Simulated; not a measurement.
Species: Br. Configuration: [Ar] 3d10 4s2 4p5. All-electron calculation, scalar-relativistic Kohn-Sham, r2SCAN, spin-polarised, spherical densities, finite nucleus; open shells are filled with parallel spins first; meta-GGA in the generalised Kohn-Sham scheme; Fermi nuclear charge, rms radius 4.1629 fm. Program: a radial shooting solver on a logarithmic mesh with Libxc functionals.

Unscreened Slater integrals over Kohn-Sham orbitals (cm^-1). They are taken over the spin-up orbitals.

\begin{tabular}{lr}
integral & value \\ \hline
F0(4p,4p) & 95675 \\
F2(4p,4p) & 49278 \\
F0(4p,4s) & 104920 \\
G1(4p,4s) & 68423 \\
F0(4p,3d) & 126170 \\
F2(4p,3d) & 24237 \\
G1(4p,3d) & 7940.5 \\
G3(4p,3d) & 7229.7 \\
F0(4s,4s) & 117620 \\
F0(4s,3d) & 150910 \\
G2(4s,3d) & 12435 \\
F0(3d,3d) & 341340 \\
F2(3d,3d) & 163230 \\
F4(3d,3d) & 102660 \\
\end{tabular}

Derived for the open shells (J is the average intra-shell exchange parameter used in DFT+U). 4p: J = F2/5 = 9856 cm^-1.

Timing: the calculation behind this needed 0.18 s on one thread (processor not recorded).
